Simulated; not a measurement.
Born–Oppenheimer molecular dynamics of FH₆NSSi₂ (11 atoms, charge 0, multiplicity 1). It starts from a relaxed structure.

Computed with an electronic-structure code, RKS PBE0-D4/STO-3G.

| Item | Value |
| --- | --- |
| ensemble | NVT, Nosé–Hoover chain |
| time step | 0.5 fs |
| steps asked | 133 |
| set temperature | 500 K |
| thermostat | time constant 50 fs, chain length 3 |
| seed | 662779 |

Frames 0.5 fs apart, positions in Å.

Velocities at 15.0 fs (Å/ps):

```
N 0.44 10.11 -3.33
Si 1.26 -3.55 -0.22
Si 0.05 -1.62 2.20
F -6.11 1.24 -1.53
S 2.36 -0.74 0.15
H -20.98 5.90 -0.62
H -6.62 11.27 11.08
H 28.30 -3.98 16.39
H -9.27 -14.61 -12.90
H 1.47 10.48 -11.34
H 4.61 -5.08 12.67
```

```xyz
11
Properties=species:S:1:pos:R:3 time_fs=15.0 energy_less_start_eV=0.284 T=266
N -1.740 -0.032 -0.903
Si -0.003 -0.196 -1.145
Si 1.334 0.170 0.582
F 1.653 1.785 0.750
S 0.500 -0.525 2.482
H -1.990 -0.840 -0.260
H -2.037 0.888 -0.466
H 0.089 -1.516 -1.509
H 0.496 0.621 -2.220
H 2.582 -0.522 0.430
H -0.707 0.088 2.269
11
Properties=species:S:1:pos:R:3 time_fs=15.5 energy_less_start_eV=0.268 T=280
N -1.740 -0.026 -0.905
Si -0.002 -0.198 -1.145
Si 1.334 0.170 0.583
F 1.650 1.785 0.749
S 0.501 -0.526 2.482
H -2.001 -0.835 -0.261
H -2.040 0.892 -0.461
H 0.103 -1.520 -1.502
H 0.491 0.613 -2.227
H 2.583 -0.517 0.424
H -0.704 0.086 2.275
11
Properties=species:S:1:pos:R:3 time_fs=16.0 energy_less_start_eV=0.238 T=306
N -1.740 -0.021 -0.907
Si -0.001 -0.199 -1.145
Si 1.334 0.169 0.584
F 1.647 1.786 0.749
S 0.502 -0.526 2.482
H -2.013 -0.828 -0.262
H -2.042 0.894 -0.455
H 0.119 -1.530 -1.496
H 0.486 0.607 -2.234
H 2.585 -0.513 0.419
H -0.700 0.082 2.282
11
Properties=species:S:1:pos:R:3 time_fs=16.5 energy_less_start_eV=0.199 T=340
N -1.740 -0.017 -0.908
Si -0.001 -0.201 -1.145
Si 1.334 0.168 0.586
F 1.644 1.787 0.748
S 0.503 -0.526 2.482
H -2.025 -0.818 -0.264
H -2.044 0.894 -0.449
H 0.135 -1.543 -1.491
H 0.480 0.600 -2.241
H 2.588 -0.509 0.413
H -0.696 0.079 2.288
11
Properties=species:S:1:pos:R:3 time_fs=17.0 energy_less_start_eV=0.159 T=375
N -1.740 -0.011 -0.910
Si 0.000 -0.202 -1.145
Si 1.334 0.167 0.587
F 1.641 1.787 0.747
S 0.504 -0.526 2.482
H -2.037 -0.805 -0.267
H -2.045 0.891 -0.444
H 0.152 -1.561 -1.487
H 0.474 0.595 -2.250
H 2.593 -0.505 0.407
H -0.692 0.075 2.295
11
Properties=species:S:1:pos:R:3 time_fs=17.5 energy_less_start_eV=0.128 T=402
N -1.740 -0.006 -0.911
Si 0.000 -0.203 -1.145
Si 1.334 0.167 0.589
F 1.638 1.788 0.746
S 0.506 -0.527 2.482
H -2.050 -0.791 -0.270
H -2.045 0.887 -0.439
H 0.169 -1.580 -1.484
H 0.467 0.589 -2.258
H 2.597 -0.503 0.402
H -0.687 0.072 2.301
11
Properties=species:S:1:pos:R:3 time_fs=18.0 energy_less_start_eV=0.114 T=415
N -1.740 -0.002 -0.912
Si 0.001 -0.205 -1.146
Si 1.334 0.166 0.591
F 1.635 1.788 0.745
S 0.507 -0.527 2.482
H -2.063 -0.774 -0.274
H -2.045 0.881 -0.434
H 0.186 -1.601 -1.482
H 0.460 0.584 -2.266
H 2.603 -0.500 0.396
H -0.684 0.069 2.307
11
Properties=species:S:1:pos:R:3 time_fs=18.5 energy_less_start_eV=0.119 T=413
N -1.740 0.003 -0.914
Si 0.001 -0.206 -1.146
Si 1.334 0.165 0.593
F 1.632 1.789 0.745
S 0.508 -0.527 2.481
H -2.076 -0.757 -0.279
H -2.043 0.875 -0.429
H 0.203 -1.622 -1.479
H 0.453 0.579 -2.275
H 2.608 -0.498 0.391
H -0.681 0.066 2.312
11
Properties=species:S:1:pos:R:3 time_fs=19.0 energy_less_start_eV=0.141 T=395
N -1.741 0.008 -0.915
Si 0.002 -0.208 -1.147
Si 1.334 0.165 0.595
F 1.629 1.790 0.744
S 0.510 -0.528 2.481
H -2.089 -0.739 -0.283
H -2.041 0.870 -0.425
H 0.219 -1.641 -1.477
H 0.445 0.574 -2.284
H 2.614 -0.496 0.386
H -0.678 0.064 2.317
11
Properties=species:S:1:pos:R:3 time_fs=19.5 energy_less_start_eV=0.174 T=368
N -1.741 0.013 -0.916
Si 0.002 -0.209 -1.147
Si 1.333 0.164 0.598
F 1.626 1.790 0.743
S 0.511 -0.528 2.481
H -2.103 -0.723 -0.288
H -2.038 0.866 -0.420
H 0.235 -1.658 -1.474
H 0.437 0.569 -2.292
H 2.619 -0.494 0.382
H -0.677 0.063 2.322
11
Properties=species:S:1:pos:R:3 time_fs=20.0 energy_less_start_eV=0.210 T=339
N -1.742 0.017 -0.918
Si 0.003 -0.211 -1.147
Si 1.333 0.164 0.600
F 1.623 1.791 0.742
S 0.513 -0.528 2.480
H -2.117 -0.708 -0.292
H -2.034 0.865 -0.415
H 0.249 -1.672 -1.471
H 0.429 0.565 -2.300
H 2.624 -0.492 0.378
H -0.678 0.062 2.326
11
Properties=species:S:1:pos:R:3 time_fs=20.5 energy_less_start_eV=0.239 T=315
N -1.742 0.022 -0.920
Si 0.003 -0.212 -1.148
Si 1.333 0.163 0.603
F 1.620 1.791 0.742
S 0.515 -0.528 2.480
H -2.131 -0.695 -0.295
H -2.030 0.865 -0.410
H 0.262 -1.683 -1.467
H 0.420 0.560 -2.307
H 2.629 -0.490 0.375
H -0.679 0.062 2.330
```

Of the whole run (66 fs, mean temperature of the second half 394 K): The conserved energy stayed within 0.28 meV per atom of its start (net change 0.19 meV per atom), so the integration is sound. The mean temperature of the second half is 21 % below the set value. A run of 0.067 ps of so small a system gives no equilibrium averages. Limits of this set-up: minimal basis.

Time of the run: 10 min on 1 CPU thread of a shared host.
